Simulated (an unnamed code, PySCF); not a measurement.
Ga(F)2(OMe) (CH₃F₂GaO), SMILES [F][Ga]([F])[O]C. Atoms are numbered in the order given.

```xyz
8

Ga     0.2127     0.2999     0.1028
F      1.5937     1.3298     0.2985
F     -1.0022     0.3128     1.3519
O      0.0308    -0.7283    -1.3052
C     -1.0844    -1.5819    -1.4923
H     -1.6014    -1.3144    -2.4292
H     -0.7405    -2.6266    -1.5760
H     -1.8141    -1.5229    -0.6653
```
Charge 0, spin multiplicity 1.

Coordinates come from a ωB97X-D3(BJ)/def2-SVP optimisation. One conformer was computed; it need not be the lowest.

Two levels are set side by side: PBE-D3(BJ)/def2-SVP (unnamed code) and ωB97X-D3(BJ)/def2-SVP (PySCF). Each level has its own optimised geometry; the coordinates shown are those of the second. Frequencies come from the Hessian of PySCF at each geometry. Differences are taken from unrounded values.

```
quantity                            ωB97X-D3(BJ)
----------------------------------  ------------
mean bond length (Å)                       1.422
bond Ga1–F2 (Å)                            1.734
bond Ga1–F3 (Å)                            1.743
bond Ga1–O4 (Å)                            1.753
bond O4–C5 (Å)                             1.417
bond C5–H6 (Å)                             1.103
bond C5–H7 (Å)                             1.103
bond C5–H8 (Å)                             1.104
highest harmonic wavenumber (cm⁻¹)          3140
mean harmonic wavenumber (cm⁻¹)             1134
zero-point energy (kcal/mol)               29.18
```

What does PBE-D3(BJ) give, and how far is it from ωB97X-D3(BJ)? (An estimate is asked for; the answer gives what the named calculation found.)


```
quantity                            PBE-D3(BJ)  PBE-D3(BJ) minus ωB97X-D3(BJ)
----------------------------------  ----------  -----------------------------
mean bond length (Å)                     1.436                          0.013
bond Ga1–F2 (Å)                          1.750                          0.016
bond Ga1–F3 (Å)                          1.760                          0.018
bond Ga1–O4 (Å)                          1.777                          0.024
bond O4–C5 (Å)                           1.426                          0.009
bond C5–H6 (Å)                           1.112                          0.009
bond C5–H7 (Å)                           1.112                          0.009
bond C5–H8 (Å)                           1.112                          0.008
highest harmonic wavenumber (cm⁻¹)        3023                           -117
mean harmonic wavenumber (cm⁻¹)           1083                            -50
zero-point energy (kcal/mol)             27.88                          -1.30
```

Exact exchange shortens and stiffens bonds; PBE has none. Differences between two approximate levels are no errors against the true value.
